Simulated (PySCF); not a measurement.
**A survey of ²⁹Si NMR shifts**

Theory: geometry from GFN2-xTB, PBE0/pcSseg-1 with gauge-including orbitals, in PySCF 2.14.0 with density-fitted response routines (non-relativistic Hamiltonian, fast rotation and ring inversion assumed for equivalent nuclei, no solvent, one conformer).

Shieldings were converted by a linear fit to measured shifts: ²⁹Si (scatter 8.9 ppm rms, 25.8 ppm with the 6 outliers that the fit left out vs TMS, solution or neat liquid). A few per cent of atoms miss by over 2 rms, more outside the fitted compound classes.

Task: Give the ²⁹Si shifts of `CO[SiH2]/C=C(/O[SiH3])[SiH2]Cl`, `Cc1cnn([SiH3])c1C`, `CO[SiH](OC)C(F)(F)F`, `C=C[C@@H]1C=NN([SiH3])C1`, `CC#C[SiH]1NCCN1`, `C=CO[Si@](Cl)(C[SiH3])CCl`, `N#C[Si@](N)(P)n1ccnc1`, `FC(F)(F)S/C=C/[SiH2]S[SiH3]`.

Result: 
| compound | environment | δ (ppm) |
| --- | --- | --- |
| [CH3:1][O:2][SiH2:3]/[CH:4]=[C:5](/[O:6][SiH3:7])[SiH2:8][Cl:9] | Si8: silicon bonded to C, Cl, 2 H | -28.4 |
| [CH3:1][O:2][SiH2:3]/[CH:4]=[C:5](/[O:6][SiH3:7])[SiH2:8][Cl:9] | Si3: silicon bonded to C, O, 2 H | -28.5 |
| [CH3:1][O:2][SiH2:3]/[CH:4]=[C:5](/[O:6][SiH3:7])[SiH2:8][Cl:9] | Si7: silicon bonded to O, 3 H | -46.4 |
| Cc1cnn([SiH3])c1C | silicon bonded to N, 3 H | -49.3 |
| CO[SiH](OC)C(F)(F)F | silicon bonded to C, 2 O, H | -51.5 |
| C=C[C@@H]1C=NN([SiH3])C1 | silicon bonded to N, 3 H | -55.5 |
| CC#C[SiH]1NCCN1 | silicon bonded to C, 2 N, H, in a 5-membered ring | -41.9 |
| [CH2:1]=[CH:2][O:3][Si@:4]([Cl:5])([CH2:6][SiH3:7])[CH2:8][Cl:9] | Si4: silicon bonded to 2 C, Cl, O | -4.0 |
| [CH2:1]=[CH:2][O:3][Si@:4]([Cl:5])([CH2:6][SiH3:7])[CH2:8][Cl:9] | Si7: silicon bonded to C, 3 H | -71.1 |
| N#C[Si@](N)(P)n1ccnc1 | silicon bonded to C, 2 N, P | -35.4 |
| [F:1][C:2]([F:3])([F:4])[S:5]/[CH:6]=[CH:7]/[SiH2:8][S:9][SiH3:10] | Si8: silicon bonded to C, S, 2 H | -35.2 |
| [F:1][C:2]([F:3])([F:4])[S:5]/[CH:6]=[CH:7]/[SiH2:8][S:9][SiH3:10] | Si10: silicon bonded to S, 3 H | -54.0 |

Timing: 8 timed runs behind this (PBE0/pcSseg-1 NMR shielding; inputs of 16 to 20 atoms) needed 28 s to 2.7 min of wall time each (median 67 s), on one thread of various Arm Neoverse and Intel Xeon processors (where recorded). Some hosts were shared with other jobs.
